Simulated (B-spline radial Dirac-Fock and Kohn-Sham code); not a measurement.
Level of theory: Dirac-Fock (average of configuration) total-energy differences with a finite nucleus, the Breit interaction including its frequency dependence, and self-energy and vacuum-polarisation corrections; a B-spline atomic structure program. Electron correlation is not included.

Q: Identify the element and charge state from the binding energies below (tabulated ground configuration; the least bound level is included).

```tsv
level	binding energy (eV)
1s	96670.1
2s	18428.0
2p1/2	17719.1
3p1/2	4925.0
3d3/2	3828.2
3d5/2	3706.4
4f	1063.2
```

A: At²⁹⁺: Z = 85 with 56 electrons, [Kr] 4d10 4f10. The hydrogen-like estimate √(E/Ry) = 84.3 for the K level lies 0.7 below Z (screening lowers it, relativity raises it); the outermost level, at 1063.2 eV, fixes the charge.

Q: An atom or ion in its tabulated ground configuration has these computed binding energies (the last is its least bound level). Which is it?

```csv
level,binding energy (eV)
1s,26073.6
2s,4357.5
2p1/2,4072.5
3s,1234.5
3p1/2,1121.0
3d3/2,891.3
3d5/2,884.9
```

A: Ag¹⁹⁺: Z = 47 with 28 electrons, [Ar] 3d10. The hydrogen-like estimate √(E/Ry) = 43.8 for the K level lies 3.2 below Z (screening lowers it, relativity raises it); the outermost level, at 884.9 eV, fixes the charge.

Q: Identify the element and charge state from the binding energies below (tabulated ground configuration; the least bound level is included).

```csv
level,binding energy (eV)
2p3/2,24376.0
3s,9905.3
3p1/2,9457.4
3p3/2,7830.7
3d5/2,6849.6
4p3/2,3333.3
4f,2502.2
```

A: Lr⁴⁷⁺: Z = 103 with 56 electrons, [Kr] 4d10 4f10.
